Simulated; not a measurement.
Rg I, 111 electrons, occupied as [Rn] 5f14 6d10 7s1 (a chosen configuration; the ground configuration is not known).

Calculated with a radial shooting solver on a logarithmic mesh with Libxc functionals: scalar-relativistic Kohn-Sham, PBE, spin-polarised, spherical densities, finite nucleus; open shells are filled with parallel spins first (spin-orbit coupling, left out, can overturn this in heavy ions); Fermi nuclear charge, rms radius 6.05 fm (estimated from 0.836 A^(1/3) + 0.57 fm).

Energy parts (eV):
part                       energy
total                 -1245768.69
kinetic                1635540.11
electron-nucleus      -3308583.05
Hartree                 445531.47
exchange-correlation    -18257.22

Orbitals (lengths in bohr, moments of r in powers of bohr):
orbital,occ.,eigenvalue (eV),<1/r>
1s up,1,-187480.3,182.7
1s down,1,-187480.3,182.7
2s up,1,-37987.11,43.15
2s down,1,-37987.11,43.15
2p up,3,-28732.35,30.99
2p down,3,-28732.34,30.99
3s up,1,-10147.85,15.41
3s down,1,-10147.84,15.41
3p up,3,-7675.368,12.12
3p down,3,-7675.361,12.12
3d up,5,-6143.154,10.92
3d down,5,-6143.148,10.92
4s up,1,-2876.116,6.739
4s down,1,-2876.107,6.739
4p up,3,-2075.800,5.502
4p down,3,-2075.789,5.502
4d up,5,-1492.651,4.924
4d down,5,-1492.639,4.924
4f up,7,-947.0542,4.566
4f down,7,-947.0428,4.566
5s up,1,-732.7575,3.186
5s down,1,-732.7447,3.186
5p up,3,-467.4464,2.612
5p down,3,-467.4303,2.612
5d up,5,-256.3561,2.227
5d down,5,-256.3319,2.227
5f up,7,-63.1196,1.779
5f down,7,-63.0904,1.779
6s up,1,-125.8110,1.436
6s down,1,-125.7853,1.436
6p up,3,-56.1270,1.095
6p down,3,-56.0556,1.097
6d up,5,-6.5372,0.7002
6d down,5,-6.1515,0.7063
7s up,1,-8.6093,0.4943
7s down,0,-7.9828,0.4935

The highest occupied level is 6d down at -6.152 eV. The configuration is held as typed, so some empty levels lie below it. The electron density at the nucleus is 3.697e+07 e/bohr^3 (large components only).

Timing: the run behind this took 0.58 s of wall time on one thread (processor not recorded).
